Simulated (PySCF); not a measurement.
Run record for `C[S@@](=O)CC#CC#N`: PBE0/Sadlej pVTZ, fitting basis def2-qzvpp-jkfit, energy threshold 1e-11 Eh, full TDDFT, 6 singlets.

Method: TDDFT PBE0/Sadlej pVTZ, vertical, gas phase, core orbitals frozen in the response (PySCF 2.14.0, density-fitted response routines). Geometry: GFN2-xTB. The input is one job of a driver script: a line of settings, then coordinates in Å.

Command:
```bash
OMP_NUM_THREADS=1 python probes_run.py task.json out
```

Input:
```
{"job": {"kind": "uv", "xc": "PBE0", "basis": "Sadlej pVTZ", "nstates": 6, "ntriplets": 2, "tda": false, "scf": {"aux": "def2-qzvpp-jkfit", "conv": 1e-11}}, "charge": 0, "multiplicity": 1}
C     -1.652175     0.807326     0.264565
S     -1.215042    -0.617905     1.351163
O     -2.327983    -1.553166     1.251700
C      0.091730    -1.326565     0.164523
C      1.190746    -0.438544     0.035913
C      2.090026     0.369134    -0.030023
C      3.107325     1.267335    -0.120405
N      3.958015     2.037414    -0.190938
H     -2.070757     0.439135    -0.666073
H     -0.762954     1.401843     0.088068
H     -2.396523     1.398234     0.788832
H     -0.411354    -1.507481    -0.785229
H      0.394557    -2.276272     0.607525
```

Output:
```
final grid: 116848 points
cycle   1  E = -720.9426850301  dE =  1.512e+00  |g| = 9.302e-01  |ddm| = 8.985e+01
cycle   2  E = -719.7250001760  dE =  1.218e+00  |g| = 2.509e+00  |ddm| = 1.194e+01
cycle   3  E = -721.1152426220  dE = -1.390e+00  |g| = 2.235e-01  |ddm| = 8.351e+00
cycle   4  E = -721.1227345047  dE = -7.492e-03  |g| = 1.626e-01  |ddm| = 3.594e+00
cycle   5  E = -721.1278408184  dE = -5.106e-03  |g| = 7.092e-02  |ddm| = 1.112e+00
cycle   6  E = -721.1289980534  dE = -1.157e-03  |g| = 1.277e-02  |ddm| = 4.071e-01
cycle   7  E = -721.1290360881  dE = -3.803e-05  |g| = 3.053e-03  |ddm| = 1.115e-01
cycle   8  E = -721.1290382626  dE = -2.174e-06  |g| = 1.249e-03  |ddm| = 4.005e-02
cycle   9  E = -721.1290385648  dE = -3.022e-07  |g| = 6.205e-04  |ddm| = 9.766e-03
cycle  10  E = -721.1290386616  dE = -9.682e-08  |g| = 1.663e-04  |ddm| = 4.859e-03
cycle  11  E = -721.1290386694  dE = -7.812e-09  |g| = 3.289e-05  |ddm| = 1.644e-03
cycle  12  E = -721.1290386697  dE = -3.008e-10  |g| = 1.313e-05  |ddm| = 5.833e-04
cycle  13  E = -721.1290386697  dE = -3.593e-11  |g| = 8.319e-06  |ddm| = 2.400e-04
cycle  14  E = -721.1290386698  dE = -1.705e-11  |g| = 2.325e-06  |ddm| = 1.006e-04
cycle  15  E = -721.1290386698  dE = -4.547e-13  |g| = 1.815e-06  |ddm| = 2.384e-05
converged SCF energy = -721.1290386698

Static polarisability (au): isotropic 98.732, principal 64.219 76.700 155.277

Singlet excitations
state   eV       nm        f      main configurations
  1   4.5220    274.2   0.07748   H->L 0.93
  2   4.7589    260.5   0.00152   H->L+1 0.68, H-1->L+1 0.17
  3   5.0129    247.3   0.00077   H-2->L 0.87, H->L+1 0.11
  4   5.1351    241.4   0.04377   H-1->L 0.63, H-2->L+1 0.28
  5   5.4065    229.3   0.00079   H-1->L+1 0.67, H->L+1 0.19, H-3->L+1 0.10
  6   5.8242    212.9   0.00381   H->L+4 0.29, H->L+3 0.27, H->L+2 0.25

Triplet excitations (Tamm-Dancoff, eV): 3.7857 4.2637
```

H and L stand for HOMO and LUMO; the number after each pair is its weight.

Give the mean polarisability as a volume in Å³, and the ratio of the largest to the smallest principal value.

98.732 au × 0.148185 = 14.63 Å³; 155.277/64.219 = 2.42.

How does the lowest singlet excitation compare with the HOMO–LUMO gap?

HOMO -7.47 eV and LUMO -1.94 eV give a gap of 5.53 eV; S1 at 4.52 eV lies 1.01 eV below it.

In short: SCF converged in 15 cycles with 245 basis and 747 fitting functions; HOMO -7.47 eV, LUMO -1.94 eV; lowest singlet 4.52 eV; lowest triplet 3.79 eV (Tamm–Dancoff); mean polarisability 98.7 au.

Cost: about 1.9 min of CPU time on one thread; the machine was shared, so the figure is rough.

Conformer computed: `[CH3:1][S@@:2](=[O:3])[CH2:4][C:5]#[C:6][C:7]#[N:8]`: C1–S2–C4–C5 66°.

One conformer stands for the species.
